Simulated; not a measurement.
Rn LXXVI, configuration [Ne] 3s1.

Method: Dirac Kohn-Sham, PBE, spin-unpolarised, spherical densities, point nucleus; speed of light set to 171.295 atomic units (1.25 times the physical value, a model run); computed with a radial shooting solver on a logarithmic mesh with Libxc functionals.

Energy parts (eV):
total: -416053.45
kinetic: 472306.52
electron-nucleus: -911616.18
Hartree: 27694.79
exchange-correlation: -4438.58

Orbitals (lengths in bohr, moments of r in powers of bohr; r(90%) holds 90 % of the orbital's charge):
orbital  occ.  eigenvalue (eV)  r(90%)  <1/r>      <r>       <r^4>  small-component weight
1s1/2       2        -100998.7  0.0290  98.74  0.01601   3.300e-07                6.67e-02
2s1/2       2        -23424.97   0.102  24.46  0.06585  0.00004530                1.57e-02
2p1/2       2        -22919.56  0.0897  24.37  0.05446  0.00002686                1.57e-02
2p3/2       4        -21292.35  0.0969  21.08  0.06000  0.00003641                1.45e-02
3s1/2       1        -9796.814   0.228  10.10   0.1566    0.001147                6.40e-03

The highest occupied level is 3s1/2 at -9796.8 eV. The density falls to 0.001 e/bohr^3 at r = 0.44 bohr.

Cost: the calculation behind this took 0.04 s of wall time on one thread (processor not recorded).
